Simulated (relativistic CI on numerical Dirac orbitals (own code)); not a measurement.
**Slater and spin-orbit integrals, Ds8+**

Calculated at this level of theory: Dirac-Coulomb-Breit CI, KLI orbitals optimised for each configuration, a model potential for QED, unscaled Slater integrals (own radial code, finite nucleus).

Slater integrals F^k, G^k are unscaled and averaged over j, outside the closed core [Xe] 4f14 5d10 5f14 6s2; ζ comes from projecting the Hamiltonian with its Breit term on Σ l·s of the shell.

- 6p⁶6d²: F^2(6d,6d) = 72978, F^4(6d,6d) = 50133, ζ(6d) = 11888 cm⁻¹; <r>(6d) = 1.487, <r^2>(6d) = 2.467 (bohr units).
- 6p⁶6d7s: ζ(6d) = 12160, G^2(6d,7s) = 36078 cm⁻¹; <r>(6d) = 1.485, <r^2>(6d) = 2.462, <r>(7s) = 1.931, <r^2>(7s) = 4.116 (bohr units).
- 6p⁶6d6f: ζ(6d) = 12337, F^2(6d,6f) = 49538, F^4(6d,6f) = 31202, G^1(6d,6f) = 50534, G^3(6d,6f) = 32222, G^5(6d,6f) = 23435, ζ(6f) = 744.95 cm⁻¹; <r>(6d) = 1.48, <r^2>(6d) = 2.447, <r>(6f) = 2.158, <r^2>(6f) = 5.206 (bohr units).

Q: Give the Racah parameters of the d shell in 6p⁶6d².

A: B = F²/49 − 5F⁴/441 = 921 cm⁻¹ and C = 35F⁴/441 = 3979 cm⁻¹.

Averages of the first 10 configurations, taken without configuration mixing, which lowers the lowest level and can move excited configurations by several eV; other configurations of the list can lie among them:

```csv
Configuration,Parity,States,Average energy above the lowest level (eV)
6p⁶6d²,even,45,5.2
6p⁶6d7s,even,20,16.7
6p⁶7s²,even,1,29.7
6p⁶6d6f,odd,140,49.7
6p⁶6d7p,odd,60,35.8
6p⁶7s7p,odd,12,47.9
6p⁵6d³,odd,720,68.0
6p⁶6f²,even,91,95.9
6p⁶6f7s,odd,28,62.5
6p⁶7p²,even,15,68.1
```

Run time: the run behind this took 2.2 s (wall time) on one thread of Arm Neoverse V1. The host was shared with other jobs.
